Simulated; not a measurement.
Energy profile

The step: Si₂H₆O ([SiH3][O][SiH3]) + CH₄ → CH₈OSi₂ ([CH3][SiH2][O][SiH3]) + H₂; bonds formed: Si1–C8, H2–H7; bonds broken: Si1–H2, H7–C8 (atoms numbered as in the saddle structure below).

Si1  (-0.234, 0.805, 0.181)
H2  (1.082, -0.305, 0.003)
O3  (-0.967, -0.383, 1.054)
Si4  (-0.408, -1.772, 1.744)
H5  (-1.486, 1.523, -0.200)
H6  (0.678, 1.750, 0.861)
H7  (0.842, 0.241, -0.915)
C8  (0.320, 1.085, -1.891)
H9  (0.779, -1.513, 2.600)
H10  (-1.510, -2.311, 2.578)
H11  (-0.047, -2.769, 0.703)
H12  (0.270, 2.173, -1.861)
H13  (-0.545, 0.676, -2.415)
H14  (1.227, 0.799, -2.441)
(Å)

Electronic energies by CCSD(T) at an estimated basis limit (MP2 extrapolated from triple and quadruple zeta, plus CCSD(T) − MP2 in triple zeta), on PBE0-D4/def2-TZVP structures; CH10OSi2, singlet; no counterpoise correction. Computed with an electronic-structure code (basis: def2-TZVPP and def2-QZVPP); correlated methods freeze the cores. Extrapolation: Hartree–Fock as exp(−7.88 √X), correlation as X^−2.97.

Task: Give the profile in kcal/mol, counted from the separated reactants. (An estimate is asked for; the value comes from the calculation.)

Result: Computed:
| point | kcal/mol |
| --- | --- |
| separated: Si2H6O (linked as [SiH3][O][SiH3]; Si1, H2, O3, Si4, H5, H6, H9, H10, H11; singlet) + CH4 (H7, C8, H12, H13, H14; singlet) | 0.00 |
| start structure | -1.03 |
| saddle | 72.87 |
| end structure | 3.48 |
| separated: CH8OSi2 (linked as [CH3][SiH2][O][SiH3]; Si1, O3, Si4, H5, H6, C8, H9, H10, H11, H12, H13, H14; singlet) + H2 (H2, H7; singlet) | 4.22 |

The T1 diagnostic stays at or below 0.012.

For scale, one of the runs: CCSD(T)/def2-TZVPP, 286 basis functions, launched by `dft run in.yaml --threads 8 --pin off --events-out ev --progress --plain --max-ram 19148MiB`. The run took 110 s on 8 CPU threads of an Arm Neoverse V1 (shared host), with 8.3 GiB of host memory at its peak.
